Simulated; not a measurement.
Reactions of `C[N](C)[Ge][OH]`.

Gas-phase electronic energies from the program, PBE0-D4/def2-TZVP geometries. CCSD(T)/CBS is the MP2 limit (def2-TZVPP, def2-QZVPP) plus CCSD(T) − MP2 in def2-TZVPP, frozen cores. This one scheme is used for every species. For Br, Ge outer-core shells are correlated without core-valence functions, which leaves a few kJ/mol of doubt a bond. Scalar relativity is left out up to krypton. One conformer a species, not always the lowest.

**Question.** Order these by ΔE at CCSD(T)/CBS, lowest first. (Estimate.)
A. `C[N](C)[Ge][OH]` + H–F → `C[N](C)[Ge][F]` + H₂O
B. `C[N](C)[Ge][OH]` → `C=C(N)[O][GeH3]`
C. `C[N](C)[Ge][OH]` + HCl → `C[N](C)[Ge][Cl]` + H₂O
D. `C[N](C)[Ge][OH]` + NH₃ → `[NH2][Ge][OH]` + dimethylamine
E. `C[N](C)[Ge][OH]` + H₂ → `C[N](C)[GeH]` + H₂O
F. `C[N](C)[Ge][OH]` + `[SH][Al]([SH])[Br]` → `[OH][Ge][SH]` + `C[N](C)[Al]([SH])[Br]`

**Answer.** C (-58.8 kJ/mol), A (-45.1 kJ/mol), F (-7.4 kJ/mol), D (+11.5 kJ/mol), E (+56.7 kJ/mol), B (+118.9 kJ/mol).

Largest T1 diagnostic: 0.016, for `C[N](C)[GeH]`.

Wall-clock times of runs on species here: PBE0-D4/def2-TZVP vibrational analysis (13 runs), 0.15 s to 8.3 min each. They ran on 2 to 4 threads of various AMD EPYC, Arm Neoverse and Intel Xeon processors (where recorded). Some shared hosts; development build.
